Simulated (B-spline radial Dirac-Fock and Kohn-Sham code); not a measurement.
# Magnetic form factor of the 4d shell of Es⁵⁸⁺

System: Es⁵⁸⁺, configuration [Kr] 4d5.

Calculated with a radial atomic solver, using configuration-average Dirac-Fock orbitals. ⟨j_K⟩ is the integral of the 4d radial density with the spherical Bessel function j_K(4πsr), s = sin θ/λ.

```tsv
s (Å⁻¹)	⟨j0⟩	⟨j2⟩	⟨j4⟩
0	1.0000	0.0000	0.0000
0.05	0.9984	0.0007	0.0000
0.1	0.9934	0.0026	0.0000
0.15	0.9853	0.0059	0.0000
0.2	0.9740	0.0103	0.0000
0.25	0.9597	0.0160	0.0001
0.3	0.9424	0.0228	0.0002
0.35	0.9223	0.0306	0.0003
0.4	0.8996	0.0394	0.0006
0.45	0.8744	0.0490	0.0009
0.5	0.8470	0.0593	0.0014
0.6	0.7864	0.0816	0.0028
0.7	0.7196	0.1054	0.0049
0.8	0.6487	0.1294	0.0079
0.9	0.5755	0.1528	0.0120
1	0.5021	0.1745	0.0171
1.1	0.4301	0.1937	0.0234
1.2	0.3613	0.2099	0.0307
1.4	0.2379	0.2308	0.0480
1.6	0.1392	0.2356	0.0675
```

Radial moments of the shell: ⟨r²⟩ = 0.08916, ⟨r⁴⟩ = 0.01159, ⟨r⁶⟩ = 0.001968 in powers of bohr.
